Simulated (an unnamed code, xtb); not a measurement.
CH6GaInSi: which of two structures lies lower

Structure I is a singlet given by its coordinates and structure II is a singlet given by its coordinates. Both are isolated molecules in the gas phase, relaxed with PBE0-D3(BJ)/def2-SVP.

I (Å):

```yaml
atoms:
  - { symbol: C, position_ang: [-0.9177, -1.7416, -0.4266] }
  - { symbol: Ga, position_ang: [-1.1018, -0.0098, 3.0085] }
  - { symbol: In, position_ang: [-2.0899, 1.9554, 1.1635] }
  - { symbol: Si, position_ang: [-0.2259, -0.2238, 0.4678] }
  - { symbol: H, position_ang: [-1.8121, -1.4701, -1.0087] }
  - { symbol: H, position_ang: [-1.2134, -2.5131, 0.3011] }
  - { symbol: H, position_ang: [-0.1786, -2.1781, -1.1155] }
  - { symbol: H, position_ang: [1.0453, -0.6366, 1.1827] }
  - { symbol: H, position_ang: [-0.7399, 1.7603, 2.7389] }
  - { symbol: H, position_ang: [0.2641, 0.7419, -0.5888] }
```

Close contacts (Å): C1–Si4 1.89, Ga2–In3 2.87, Ga2–Si4 2.70, In3–Si4 2.95, C1–H5 1.10, C1–H6 1.10, C1–H7 1.10, Ga2–H9 1.83, In3–H9 2.08, Si4–H8 1.52, Si4–H10 1.51.

II (Å):

```yaml
atoms:
  - { symbol: C, position_ang: [-1.4905, 0.4332, 1.8671] }
  - { symbol: Ga, position_ang: [-0.6539, 2.1370, 1.5262] }
  - { symbol: In, position_ang: [-2.1970, 0.0092, 4.0438] }
  - { symbol: Si, position_ang: [-0.4799, -1.0949, 1.5637] }
  - { symbol: H, position_ang: [-0.6837, -2.1012, 2.6895] }
  - { symbol: H, position_ang: [-0.8412, -1.8347, 0.3130] }
  - { symbol: H, position_ang: [0.9896, -0.8138, 1.5641] }
  - { symbol: H, position_ang: [-2.4808, 0.3944, 1.3731] }
  - { symbol: H, position_ang: [-1.5220, 3.3602, 1.0422] }
  - { symbol: H, position_ang: [0.8824, 2.3242, 1.8223] }
```

Close contacts (Å): C1–Ga2 1.93, C1–In3 2.33, C1–Si4 1.86, In3–Si4 3.21, C1–H8 1.11, Ga2–H9 1.58, Ga2–H10 1.58, Si4–H5 1.52, Si4–H6 1.50, Si4–H7 1.50.

**Question.** Estimate which is lower in electronic energy at CCSD(T)/def2-SVP + ΔMP2/def2-TZVPP, and by roughly how much.

**Answer.** Not settled: CCSD(T)/def2-SVP + ΔMP2/def2-TZVPP gives E(II) − E(I) = +0.045 eV, but this leans on the basis-set step: CCSD(T) alone gives −0.021 eV.

How the difference moves with the method:

```tsv
level	geometry	E(II) − E(I) (eV)	departure from the last row (eV)	job, with rough time for the two
PBE0-D3(BJ)/def2-SVP	PBE0-D3(BJ)/def2-SVP	+0.314	+0.269	optimisation, 73 s
HF/def2-SVP	PBE0-D3(BJ)/def2-SVP	−0.346	−0.390	part of the CCSD(T) run
MP2/def2-SVP	PBE0-D3(BJ)/def2-SVP	−0.246	−0.291	part of the CCSD(T) run
CCSD(T)/def2-SVP	PBE0-D3(BJ)/def2-SVP	−0.021	−0.065	single point
CCSD(T)/def2-SVP + ΔMP2/def2-TZVPP	PBE0-D3(BJ)/def2-SVP	+0.045		single point, 43 s
```

HF/def2-SVP, MP2/def2-SVP put the two in the other order. CCSD(T)/def2-SVP finds them nearly level. The largest departure from CCSD(T)/def2-SVP + ΔMP2/def2-TZVPP is that of HF/def2-SVP, 0.390 eV. Levels run at GFN2-xTB geometries aren't shown. The last row adds to CCSD(T) the change of the MP2 difference between the two basis sets, here +0.065 eV.

With harmonic frequencies from PBE0-D3(BJ)/def2-SVP (ideal gas, rigid rotor, one conformer each, 298.15 K, 1 atm): on the last row, ΔE + ΔZPE = −0.100 eV. A mode under 50 cm⁻¹ makes harmonic enthalpies and free energies unreliable, so none is given.

The correlated steps freeze 19 core orbitals; the filled d shell of Ga and In is correlated, in a basis made for valence electrons. Atoms past krypton carry core potentials in the def2 sets and no spin–orbit term is included. Run with the unnamed code; the last row on 2 threads of Intel(R) Xeon(R) Platinum 8375C CPU @ 2.90GHz (Ice Lake) on a shared host.
